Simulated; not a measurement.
Input:

Input:
```yaml
crystal:
  periodic: [false, false, false]
  atoms:
    - {symbol: Ge, position_ang: [-0.00000000, -0.00000000, -0.04826073]}
    - {symbol: H, position_ang: [0.00000000, 0.00000000, 1.54434333]}
basis:
  gaussian:
    orbitals: def2-TZVPD
hamiltonian:
  xc: {name: B3LYP}
total_charge: 1
output: {forces: true}
```

**Question.** Predict the final energy.

**Answer.** -2077.29209 Eh (B3LYP/def2-TZVPD). The basis has 63 functions.
